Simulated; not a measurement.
Reaction (redistribution): `[OH][Al-]1([OH])[O]C(C(F)(F)F)=CC(C(F)(F)F)=[O+]1` + `C=[CH][Al]([Cl])[Cl]` → `C=[CH][Al]([OH])[OH]` + `FC(F)(F)C1=CC(C(F)(F)F)=[O+][Al-]([Cl])([Cl])[O]1`

Gas-phase electronic energies from the program, PBE0-D4/def2-TZVP geometries. CBS: MP2 limit from def2 TZ/QZ plus the TZ coupled-cluster correction, frozen cores. DFT in def2-TZVPP. Each species was taken in one conformer, which may not be the lowest.

Question: Is it downhill or uphill in electronic energy at CCSD(T)/CBS, and by how much? (An estimate is asked.)

Answer: The calculation gave: Downhill: ΔE = -0.7 kcal/mol.

Question: What do these levels give: B2PLYP, HF/def2-TZVPP, SCS-MP2/def2-TZVPP, MP2/def2-QZVPP, HF/CBS(def2), MP2/CBS(def2)? (An estimate is asked.)

Answer: The calculation gave: B2PLYP -0.3, HF/def2-TZVPP -0.2, SCS-MP2/def2-TZVPP -0.7, MP2/def2-QZVPP -0.9, HF/CBS(def2) -0.3, MP2/CBS(def2) -0.9 kcal/mol.

Largest T1 diagnostic among the species: 0.015.

Wall-clock time of a run on species here: PBE0-D4/def2-TZVP vibrational analysis, 4.3 min. It ran on 2 threads (processor not recorded). Development build of the program.
